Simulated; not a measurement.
# Nudged elastic band run: BrCl3FH3NTa

input.yaml

```yaml
crystal:
  periodic: [false, false, false]
  atoms:
    - { symbol: Ta, position_ang: [0.011248, 0.393298, -0.101248] }
    - { symbol: "N", position_ang: [1.93547, 0.437149, 0.117456] }
    - { symbol: H, position_ang: [2.397231, 0.516021, 1.006694] }
    - { symbol: H, position_ang: [2.588649, 0.370471, -0.643255] }
    - { symbol: Cl, position_ang: [-0.19403, 0.713141, 2.222406] }
    - { symbol: Cl, position_ang: [0.359487, 0.245199, -2.42557] }
    - { symbol: F, position_ang: [-0.937017, 1.976832, -0.374807] }
    - { symbol: Cl, position_ang: [-0.984671, -1.712012, -0.005983] }
    - { symbol: Br, position_ang: [2.883023, -3.433266, 1.374563] }
    - { symbol: H, position_ang: [1.513611, -3.504232, 1.050742] }
basis:
  gaussian: { orbitals: def2-SVP }
hamiltonian:
  xc: hf
neb:
  order_check: false
  images: 7
  f_tol: 0.05
  max_iterations: 60
  final_atoms:
    - { symbol: Ta, position_ang: [0.04216926, -0.63995366, 0.16058317] }
    - { symbol: "N", position_ang: [2.28875889, 0.05052835, 0.28537467] }
    - { symbol: H, position_ang: [2.47678907, 0.50839204, 1.16438145] }
    - { symbol: H, position_ang: [2.47828566, 0.71416935, -0.45079965] }
    - { symbol: Cl, position_ang: [0.00287113, 0.04730308, 2.42413747] }
    - { symbol: Cl, position_ang: [0.65003819, -1.07382192, -2.08147797] }
    - { symbol: F, position_ang: [-0.07919559, 1.17722659, -0.3046595] }
    - { symbol: Cl, position_ang: [-2.18320617, -1.16887672, -0.02736684] }
    - { symbol: Br, position_ang: [0.95266704, -2.90178938, 0.85880782] }
    - { symbol: H, position_ang: [2.94382352, -0.71057676, 0.19201738] }
  initial_path:
    images:
      - { positions_ang: [[0.011248, 0.393298, -0.101248], [1.93547, 0.437149, 0.117456], [2.397231, 0.516021, 1.006694], [2.588649, 0.370471, -0.643255], [-0.19403, 0.713141, 2.222406], [0.359487, 0.245199, -2.42557], [-0.937017, 1.976832, -0.374807], [-0.984671, -1.712012, -0.005983], [2.883023, -3.433266, 1.374563], [1.513611, -3.504232, 1.050742]] }
      - { positions_ang: [[0.00844266, 0.28855928, -0.08619155], [2.07792217, 0.3415327, 0.11077346], [2.55088545, 0.27253104, 0.9720097], [2.70566262, 0.42816205, -0.64015788], [-0.17746377, 0.51369667, 2.27304564], [0.30156984, 0.19222989, -2.44592974], [-0.95742637, 1.88600448, -0.29475713], [-1.02890372, -1.83462921, -0.04280808], [2.39477268, -3.17472273, 1.3918553], [1.69753943, -2.91076318, 0.9831583]] }
      - { positions_ang: [[0.00563732, 0.18382056, -0.07113511], [2.22037435, 0.24591641, 0.10409091], [2.7045399, 0.02904108, 0.93732539], [2.82267624, 0.48585311, -0.63706077], [-0.16089754, 0.31425234, 2.32368527], [0.24365268, 0.13926078, -2.46628949], [-0.97783573, 1.79517697, -0.21470726], [-1.07313644, -1.95724643, -0.07963316], [1.90652235, -2.91617946, 1.4091476], [1.88146787, -2.31729436, 0.91557461]] }
      - { positions_ang: [[0.00283198, 0.07908184, -0.05607866], [2.36282652, 0.15030011, 0.09740837], [2.85819435, -0.21444888, 0.90264109], [2.93968985, 0.54354416, -0.63396365], [-0.14433131, 0.11480801, 2.37432491], [0.18573553, 0.08629167, -2.48664923], [-0.9982451, 1.70434945, -0.13465739], [-1.11736916, -2.07986364, -0.11645823], [1.41827203, -2.65763618, 1.4264399], [2.0653963, -1.72382554, 0.84799091]] }
      - { positions_ang: [[2.665e-05, -0.02565688, -0.04102222], [2.50527869, 0.05468382, 0.09072582], [3.01184881, -0.45793884, 0.86795679], [3.05670347, 0.60123522, -0.63086653], [-0.12776508, -0.08463632, 2.42496454], [0.12781837, 0.03332256, -2.50700898], [-1.01865446, 1.61352194, -0.05460752], [-1.16160189, -2.20248085, -0.15328331], [0.93002171, -2.39909291, 1.4437322], [2.24932473, -1.13035672, 0.78040721]] }
      - { positions_ang: [[0.0105623, -0.17923108, 0.00937913], [2.45114874, 0.05364495, 0.13938803], [2.87808387, -0.21635612, 0.94206295], [2.91209902, 0.62946875, -0.58584981], [-0.09510602, -0.05165147, 2.42475777], [0.25837332, -0.24346356, -2.40062623], [-0.78378975, 1.5044481, -0.11712051], [-1.41700296, -1.94407982, -0.12180419], [0.93568304, -2.52476703, 1.29750111], [2.42294943, -1.02541173, 0.63330975]] }
      - { positions_ang: [[0.02109795, -0.33280527, 0.05978048], [2.39701879, 0.05260609, 0.18805025], [2.74431894, 0.0252266, 1.01616912], [2.76749457, 0.65770229, -0.54083309], [-0.06244697, -0.01866662, 2.424551], [0.38892828, -0.52024968, -2.29424348], [-0.54892503, 1.39537426, -0.17963351], [-1.67240403, -1.68567879, -0.09032508], [0.94134437, -2.65044115, 1.15127001], [2.59657413, -0.92046674, 0.4862123]] }
      - { positions_ang: [[0.0316336, -0.48637946, 0.11018182], [2.34288884, 0.05156722, 0.23671246], [2.61055401, 0.26680932, 1.09027528], [2.62289011, 0.68593582, -0.49581637], [-0.02978792, 0.01431823, 2.42434424], [0.51948323, -0.7970358, -2.18786072], [-0.31406031, 1.28630043, -0.2421465], [-1.9278051, -1.42727775, -0.05884596], [0.94700571, -2.77611527, 1.00503892], [2.77019882, -0.81552175, 0.33911484]] }
      - { positions_ang: [[0.04216926, -0.63995366, 0.16058317], [2.28875889, 0.05052835, 0.28537467], [2.47678907, 0.50839204, 1.16438145], [2.47828566, 0.71416935, -0.45079965], [0.00287113, 0.04730308, 2.42413747], [0.65003819, -1.07382192, -2.08147797], [-0.07919559, 1.17722659, -0.3046595], [-2.18320617, -1.16887672, -0.02736684], [0.95266704, -2.90178938, 0.85880782], [2.94382352, -0.71057676, 0.19201738]] }
```

Launched with:

```bash
$ dft run input.yaml --threads 4 --pin off --max-ram 5120MiB --backend cpu --events-out ev --progress --plain --runs-dir out
```

Output, in part (warnings, iteration lines, the closing report on the highest movable image, with atoms numbered from 0):

```
NEB end point (image 0): max|allowed force component| = 1.931e-2 eV/Å (the criterion of neb.relax_end_points is 1.000e-2)
NEB end point (image 8): max|allowed force component| = 1.591e-2 eV/Å (the criterion of neb.relax_end_points is 1.000e-2)
NEB iter   1: max|band force component| = 9.891e1 eV/Å  barrier→ = 21.9722 eV  barrier← = 23.3135 eV  Δτ_max = 0.2000 Å  (402 SCF iters)
NEB iter   2: max|band force component| = 3.718e1 eV/Å  barrier→ = 7.3251 eV  barrier← = 8.6664 eV  Δτ_max = 0.2000 Å  (307 SCF iters)
NEB iter   3: max|band force component| = 2.368e1 eV/Å  barrier→ = 3.4362 eV  barrier← = 4.7775 eV  Δτ_max = 0.1999 Å  (290 SCF iters)
NEB iter   4: max|band force component| = 1.142e1 eV/Å  barrier→ = 1.6908 eV  barrier← = 3.0321 eV  Δτ_max = 0.2000 Å  (298 SCF iters)
NEB iter   5: max|band force component| = 4.731e0 eV/Å  barrier→ = 1.4286 eV  barrier← = 2.7699 eV  Δτ_max = 0.1998 Å  (290 SCF iters)
NEB iter   6: max|band force component| = 1.765e0 eV/Å  barrier→ = 1.0405 eV  barrier← = 2.3818 eV  Δτ_max = 0.2000 Å  (287 SCF iters)
NEB iter   7: max|band force component| = 4.933e0 eV/Å  barrier→ = 1.3032 eV  barrier← = 2.6445 eV  Δτ_max = 0.0997 Å  (285 SCF iters)
NEB iter   8: max|band force component| = 2.734e0 eV/Å  barrier→ = 0.8966 eV  barrier← = 2.2379 eV  Δτ_max = 0.1005 Å  (287 SCF iters)
NEB iter   9: max|band force component| = 1.873e0 eV/Å  barrier→ = 0.8257 eV  barrier← = 2.1670 eV  Δτ_max = 0.1007 Å  (290 SCF iters)
NEB iter  10: max|band force component| = 5.554e-1 eV/Å  barrier→ = 0.7537 eV  barrier← = 2.0950 eV  Δτ_max = 0.1996 Å  (283 SCF iters)
NEB iter  11: max|band force component| = 5.002e-1 eV/Å  barrier→ = 0.7052 eV  barrier← = 2.0465 eV  CI = image 5  Δτ_max = 0.2000 Å  (282 SCF iters)
NEB iter  12: max|band force component| = 7.848e-1 eV/Å  barrier→ = 0.9055 eV  barrier← = 2.2468 eV  CI = image 5  Δτ_max = 0.1991 Å  (283 SCF iters)
NEB iter  13: max|band force component| = 5.687e-1 eV/Å  barrier→ = 0.9712 eV  barrier← = 2.3125 eV  CI = image 5  Δτ_max = 0.1167 Å  (283 SCF iters)
NEB iter  14: max|band force component| = 2.706e-1 eV/Å  barrier→ = 0.9690 eV  barrier← = 2.3103 eV  CI = image 5  Δτ_max = 0.0697 Å  (284 SCF iters)
NEB iter  15: max|band force component| = 2.059e-1 eV/Å  barrier→ = 0.9534 eV  barrier← = 2.2947 eV  CI = image 5  Δτ_max = 0.1753 Å  (287 SCF iters)
NEB iter  16: max|band force component| = 2.131e-1 eV/Å  barrier→ = 0.9410 eV  barrier← = 2.2823 eV  CI = image 5  Δτ_max = 0.0943 Å  (284 SCF iters)
NEB iter  17: max|band force component| = 2.240e-1 eV/Å  barrier→ = 0.9294 eV  barrier← = 2.2707 eV  CI = image 5  Δτ_max = 0.0466 Å  (287 SCF iters)
NEB iter  18: max|band force component| = 1.704e-1 eV/Å  barrier→ = 0.9243 eV  barrier← = 2.2656 eV  CI = image 5  Δτ_max = 0.0465 Å  (286 SCF iters)
NEB iter  19: max|band force component| = 2.196e-1 eV/Å  barrier→ = 0.9195 eV  barrier← = 2.2608 eV  CI = image 5  Δτ_max = 0.0931 Å  (286 SCF iters)
NEB iter  20: max|band force component| = 3.014e-1 eV/Å  barrier→ = 0.9116 eV  barrier← = 2.2529 eV  CI = image 5  Δτ_max = 0.0929 Å  (287 SCF iters)
NEB iter  21: max|band force component| = 4.431e-1 eV/Å  barrier→ = 0.9077 eV  barrier← = 2.2490 eV  CI = image 5  Δτ_max = 0.0941 Å  (286 SCF iters)
NEB iter  22: max|band force component| = 2.119e-1 eV/Å  barrier→ = 0.9031 eV  barrier← = 2.2444 eV  CI = image 5  Δτ_max = 0.0960 Å  (283 SCF iters)
NEB iter  23: max|band force component| = 8.489e-2 eV/Å  barrier→ = 0.9000 eV  barrier← = 2.2413 eV  CI = image 5  Δτ_max = 0.1154 Å  (287 SCF iters)
NEB iter  24: max|band force component| = 7.316e-2 eV/Å  barrier→ = 0.8976 eV  barrier← = 2.2389 eV  CI = image 5  Δτ_max = 0.1156 Å  (286 SCF iters)
NEB iter  25: max|band force component| = 6.754e-2 eV/Å  barrier→ = 0.8954 eV  barrier← = 2.2367 eV  CI = image 5  Δτ_max = 0.1853 Å  (285 SCF iters)
NEB iter  26: max|band force component| = 6.033e-2 eV/Å  barrier→ = 0.8933 eV  barrier← = 2.2346 eV  CI = image 5  Δτ_max = 0.1744 Å  (283 SCF iters)
NEB iter  27: max|band force component| = 7.285e-2 eV/Å  barrier→ = 0.8913 eV  barrier← = 2.2326 eV  CI = image 5  Δτ_max = 0.0882 Å  (284 SCF iters)
NEB iter  28: max|band force component| = 5.001e-2 eV/Å  barrier→ = 0.8885 eV  barrier← = 2.2298 eV  CI = image 5  Δτ_max = 0.0892 Å  (286 SCF iters)
NEB iter  29: max|band force component| = 6.797e-2 eV/Å  barrier→ = 0.8855 eV  barrier← = 2.2268 eV  CI = image 5  Δτ_max = 0.0444 Å  (286 SCF iters)
NEB iter  30: max|band force component| = 7.953e-2 eV/Å  barrier→ = 0.8822 eV  barrier← = 2.2235 eV  CI = image 5  Δτ_max = 0.0222 Å  (286 SCF iters)
NEB iter  31: max|band force component| = 5.108e-2 eV/Å  barrier→ = 0.8803 eV  barrier← = 2.2216 eV  CI = image 5  Δτ_max = 0.0445 Å  (296 SCF iters)
NEB iter  32: max|band force component| = 4.895e-2 eV/Å  barrier→ = 0.8771 eV  barrier← = 2.2184 eV  CI = image 5  Δτ_max = 0.0000 Å  (574 SCF iters)
Total energy: -113262.39645712 eV, -4162.3162977895 hartree
Atom 0 at     0.045222    -0.111546     0.041580 Å, force     0.027543    -0.044042     0.009845 eV/Å
Atom 1 at     2.108010     0.029026     0.333698 Å, force     0.018354     0.031592    -0.003704 eV/Å
Atom 2 at     2.457091     0.474421     1.166818 Å, force    -0.004768     0.011355    -0.009357 eV/Å
Atom 3 at     2.701379     0.239879    -0.452122 Å, force     0.002285     0.008764    -0.001901 eV/Å
Atom 4 at    -0.030442     0.214124     2.357754 Å, force    -0.009888    -0.001086     0.012700 eV/Å
Atom 5 at     0.652924    -0.446925    -2.193599 Å, force     0.008524    -0.000852    -0.002969 eV/Å
Atom 6 at    -0.699618     1.527083    -0.308481 Å, force    -0.004897     0.015130    -0.002354 eV/Å
Atom 7 at    -1.689557    -1.626502    -0.002153 Å, force    -0.035035    -0.000748     0.000714 eV/Å
Atom 8 at     1.781467    -2.906358     0.714345 Å, force    -0.003120     0.030410    -0.005665 eV/Å
Atom 9 at     2.246527    -1.390601     0.563158 Å, force     0.001003    -0.050523     0.002692 eV/Å
Dipole moment:     0.421729     0.678896    -0.035104 e Å
```

The run converged. Neighbouring images differ by up to 1.5 eV, so the band resolves the path poorly. A vibrational analysis at the climbing image gives one clearly imaginary mode, 1231i cm⁻¹: a first-order saddle point. The orbitals stay closed-shell, which can raise the energy where a bond breaks towards radicals; this wasn't checked here.

Final band (atoms are numbered from 1 in the order of the input):

```tsv
image	path coordinate (Å)	energy (kcal/mol)	Br9–H10 (Å)	Ta1–Br9 (Å)	N2–H10 (Å)
0	0.00	0.0	1.41	5.01	4.07
1	0.95	0.3	1.41	5.20	3.68
2	1.91	1.1	1.41	5.39	2.90
3	2.87	1.6	1.41	4.85	2.61
4	3.83	5.8	1.41	4.11	2.24
5	4.78	20.2	1.59	3.36	1.44
6	5.55	-13.9	2.14	2.82	1.03
7	6.32	-28.9	2.67	2.57	1.01
8	7.09	-30.9	3.03	2.54	1.01
```

Time of the run: 12 min on 4 threads of Arm Neoverse V1, with other jobs on the host, peak memory 0.63 GiB.
